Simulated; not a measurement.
Results of a calculation; reference values are marked as such.
Problem. All-electron atom: neutral actinium in [Rn] 6d1 7s2 (the NIST ground configuration). Code: a radial shooting solver on a logarithmic mesh with Libxc functionals. Model: scalar-relativistic Kohn-Sham, r2SCAN, spin-unpolarised, spherical densities, finite nucleus; meta-GGA in the generalised Kohn-Sham scheme; Fermi nuclear charge, rms radius 5.6697 fm. Some entries of the table are withheld. Estimate them.

orbital,occ.,eigenvalue (eV),r(max) (bohr),<r> (bohr)
1s,2,-107113.9,0.008616,0.01433
2s,2,-19809.93,(1),0.06020
2p,6,-16641.20,0.04302,0.05562
3s,2,(2),0.1434,0.1552
3p,6,-4063.440,0.1454,0.1587
3d,10,-3247.107,0.1188,0.1443
4s,2,-1239.486,0.3203,0.3376
4p,6,-946.9791,(3),0.3621
4d,10,-636.9100,0.3444,0.3772
4f,14,-303.8980,0.3027,0.3789
5s,2,-266.9528,0.6751,0.7161
5p,6,-178.8399,0.7485,0.8054
5d,10,-81.8525,0.8559,0.9609
6s,2,-41.6432,1.469,1.610
6p,6,(4),1.750,1.978
7s,2,-4.0331,3.820,4.396
6d,1,-2.1311,2.636,3.546

Solution. 
(1) 2s r(max) (bohr): 0.05078
(2) 3s eigenvalue (eV): -4954.297
(3) 4p r(max) (bohr): 0.3406
(4) 6p eigenvalue (eV): -20.8514

Cost: the calculation behind this needed 0.16 s of wall time on one thread (processor not recorded).
